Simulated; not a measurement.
Species: Ds. Configuration: [Rn] 5f14 6d9 7s1 (a chosen configuration; the ground configuration is not known). Method: Dirac Kohn-Sham, BLYP, spin-unpolarised, spherical densities, finite nucleus; open shells fill j = l - 1/2 first; Fermi nuclear charge, rms radius 6.05 fm (estimated from 0.836 A^(1/3) + 0.57 fm); computed with a radial shooting solver on a logarithmic mesh with Libxc functionals. Some entries of the table are withheld. Estimate them.

orbital,occ.,eigenvalue (eV),<1/r> (bohr^-1)
1s1/2,2,-182203.8,177.5
2s1/2,2,-36681.90,47.26
2p1/2,2,-35725.89,47.81
2p3/2,4,-25939.47,28.14
3s1/2,2,(1),16.64
3p1/2,2,-9298.620,16.67
3p3/2,4,-6943.160,11.44
3d3/2,4,(2),11.34
3d5/2,6,(3),10.53
4s1/2,2,-2752.541,7.087
4p1/2,2,-2523.389,7.012
4p3/2,4,-1857.614,5.230
4d3/2,4,-1499.091,5.062
4d5/2,6,-1389.436,4.773
4f5/2,6,-918.2826,4.557
4f7/2,8,-886.2795,4.449
5s1/2,2,-693.9411,3.266
5p1/2,2,-592.5767,3.164
5p3/2,4,-404.9953,2.472
5d3/2,4,(4),2.265
5d5/2,6,(5),2.146
6s1/2,2,-116.7919,1.428
6p1/2,2,(6),(7)
5f5/2,6,-57.5269,1.751
5f7/2,8,-52.1692,1.704
6p3/2,4,(8),(9)
7s1/2,1,-7.9094,0.4790
6d3/2,4,-7.0915,0.7099
6d5/2,5,-4.6993,0.6423
7p1/2,0,-2.2904,0.3456

Answer. 
(1) 3s1/2 eigenvalue (eV): -9768.307
(2) 3d3/2 eigenvalue (eV): -6201.405
(3) 3d5/2 eigenvalue (eV): -5789.466
(4) 5d3/2 eigenvalue (eV): -256.9250
(5) 5d5/2 eigenvalue (eV): -230.0883
(6) 6p1/2 eigenvalue (eV): -81.5745
(7) 6p1/2 <1/r> (bohr^-1): 1.312
(8) 6p3/2 eigenvalue (eV): -45.0711
(9) 6p3/2 <1/r> (bohr^-1): 1.009

Cost: the calculation behind this needed 0.37 s (wall time) on one thread (processor not recorded).
